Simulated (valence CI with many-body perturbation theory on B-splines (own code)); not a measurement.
# Hyperfine factors and g values of No XXI

Computed by relativistic CI+MBPT: four valence electrons over a frozen Dirac-Fock core [Xe] 4f14 5d10, a basis of 8 s, 8 p, 9 d, 9 f, 6 g, 3 h, 2 i functions for each j, with the one-electron correlation potential Σ1, the two-electron term Σ2, the three-electron term Σ3, Breit, model QED; selected CI, second order for the rest, scaled by the run's own slope (own B-spline code, finite nucleus).

No measured spectrum was set against this ion. As an estimate, terms of the open shell hold to a few per cent of their energy, and close levels can change places; configurations with another count of f electrons can be misplaced by thousands of cm⁻¹. Core correlation moves these levels by up to 16000 cm⁻¹, and in measured spectra 5 to 20 % of such shifts remained as error; rates that hang on mixing are uncertain with them.

A/g_I is the dipole constant over the nuclear g factor μ/I (μ in nuclear magnetons, uniformly magnetised nucleus), B/Q the quadrupole constant per barn. Both hold the static response of the core; the bare values leave it out. Large factors of s and p1/2 electrons are usually good to 5 to 10 %; those of open d and f shells near neutrality can be off by tens of per cent, and small factors of p3/2, d and f electrons come from cancelling terms and can be off by a factor of two or in sign, in half-filled shells by more. B is blank for J = 1/2, where it vanishes, and for nearly pure S terms. Energies count from the lowest level. Levels with J = 0 are left out.

Levels are named by their leading jj configuration (3d3/2^4 stands for four electrons in 3d with j = 3/2), which in mixed levels can hold well under half, so a name can repeat and another be missing. Letters in brackets count levels of one name in rising energy.

```
                     Level  E (cm⁻¹)      g  A/g_I (MHz)  A/g_I bare  B/Q (MHz/b)  B/Q bare
        (5f5/2^2 6s^2) J=4       0.0  0.836         2310        2510         3870      2980
        (5f5/2^2 6s^2) J=2     10928  0.755         2240        2050        -2040     -1510
    (5f5/2 5f7/2 6s^2) J=5     29057  1.031         1830        2210         4730      3410
    (5f5/2 5f7/2 6s^2) J=4     35557  1.072         1900        2390          642       373
    (5f5/2 5f7/2 6s^2) J=3     35822  1.082         1690        2090        -1330     -1080
    (5f5/2 5f7/2 6s^2) J=6     48144  1.112         1650        2270         7120      5030
    (5f5/2 5f7/2 6s^2) J=2     52907  1.158         1500        1970        -2130     -1670
    (5f5/2 5f7/2 6s^2) J=1     61093  1.499          721        1350         1580      1140
        (5f7/2^2 6s^2) J=4     67806  1.137         1610        2030         -441      -298
        (5f7/2^2 6s^2) J=6     71448  1.051         1760        1960         8640      6320
        (5f7/2^2 6s^2) J=2     86309  1.247          982        1880        -3380     -2380
    (5f5/2 6s^2 6p1/2) J=3    123950  0.827        49200       47000         2760      1840
    (5f5/2 6s^2 6p1/2) J=2    135290  0.874       -43200      -40400         1270       578
          (5f5/2^3 6s) J=4    135610  0.649       -74800      -71000          823       679
          (5f5/2^3 6s) J=5    144750  0.933        53700       50900          698       542
          (5f5/2^3 6s) J=1    157210  0.286      -190000     -181000         -183      -156
    (5f7/2 6s^2 6p1/2) J=3    160150  1.192       -33400      -31000         2080       859
      (5f5/2^3 6s) J=2 [a]    161070  1.165       151000      143000          664       446
(5f5/2^2 5f7/2 6s) J=6 [a]    164310  1.071        46300       44300         1560      1030
    (5f7/2 6s^2 6p1/2) J=4    164720  1.087        36400       34900         1060      -222
      (5f5/2^3 6s) J=2 [b]    168570  0.516      -107000     -102000         -594      -446
(5f5/2^2 5f7/2 6s) J=5 [a]    170190  0.975        -7950       -7020          395       213
          (5f5/2^3 6s) J=3    173370  1.080        94800       90000         1290       937
(5f5/2^2 5f7/2 6s) J=4 [a]    177600  0.991       -30500      -28100        -1910     -1480
(5f5/2^2 5f7/2 6s) J=2 [a]    178290  1.452       107000      103000        -1530     -1240
(5f5/2^2 5f7/2 6s) J=7 [a]    178540  1.141        46400       44600         3010      1980
(5f5/2^2 5f7/2 6s) J=3 [a]    179680  1.072        32300       31100        -3050     -2300
(5f5/2^2 5f7/2 6s) J=5 [b]    182380  1.058        50100       47800         -927      -697
(5f5/2^2 5f7/2 6s) J=4 [b]    187660  1.186        61200       58600        -55.6      -184
(5f5/2^2 5f7/2 6s) J=6 [b]    189060  0.947       -35000      -32600         4030      2860
(5f5/2^2 5f7/2 6s) J=1 [a]    189130  1.044      -125000     -117000        -1260      -910
(5f5/2^2 5f7/2 6s) J=8 [a]    189690  1.178        50000       48200         4760      3150
(5f5/2^2 5f7/2 6s) J=2 [b]    190630  1.137        26500       25800         -563      -409
(5f5/2^2 5f7/2 6s) J=4 [c]    191380  1.070        54900       52300         -214      -144
(5f5/2^2 5f7/2 6s) J=3 [b]    193010  0.979         8660        8510         -880      -662
(5f5/2^2 5f7/2 6s) J=3 [c]    197030  1.134        25400       24800          965       662
(5f5/2^2 5f7/2 6s) J=5 [c]    198460  1.212        44500       43000         2470      1570
```

Time and hardware: the run behind this took 7.6 min (wall time) on one thread of Intel Xeon at 2.3 GHz. The host was shared with other jobs, which can slow a run.
